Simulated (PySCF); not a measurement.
The second ionisation energy along the 6p block

Calculated with PySCF 2.14 from differences of total energies of unrestricted determinants, without spin-orbit coupling. Values in eV. The last column holds reference values (NIST; (s) semi-empirical, (t) theoretical, else measured). Unmarked ones compare directly (S terms, centres of terms, or small fine structure); those marked * lie between the lowest fine-structure levels and include a spin-orbit shift.

```
                           element                                   configurations     UHF  MP2 (valence)  SCS-MP2 (valence)           reference
Pb (cc-pVTZ-PP with ECP60MDF, ECP)      [Xe] 4f14 5d10 6s2 6p1 → [Xe] 4f14 5d10 6s2  13.185         13.367             13.354              13.869
Bi (cc-pVTZ-PP with ECP60MDF, ECP)  [Xe] 4f14 5d10 6s2 6p2 → [Xe] 4f14 5d10 6s2 6p1  15.311         15.578             15.520            16.703 *
Po (cc-pVTZ-PP with ECP60MDF, ECP)  [Xe] 4f14 5d10 6s2 6p3 → [Xe] 4f14 5d10 6s2 6p2  17.475         17.824             17.716    19.3 ± 1.7 (s) *
At (cc-pVTZ-PP with ECP60MDF, ECP)  [Xe] 4f14 5d10 6s2 6p4 → [Xe] 4f14 5d10 6s2 6p3  16.676         17.276             17.332  17.88 ± 0.02 (s) *
```

For Bi, Po, At a determinant mixes LS terms or the coupling is close to jj, so these rows are model values.

"Valence" correlates the outer s and p shells and, in groups 3 to 12 and the f block, the outer d or f shell, open or full, or the next shell where the ion has no valence electron left; the wider scheme adds the next inner shell.
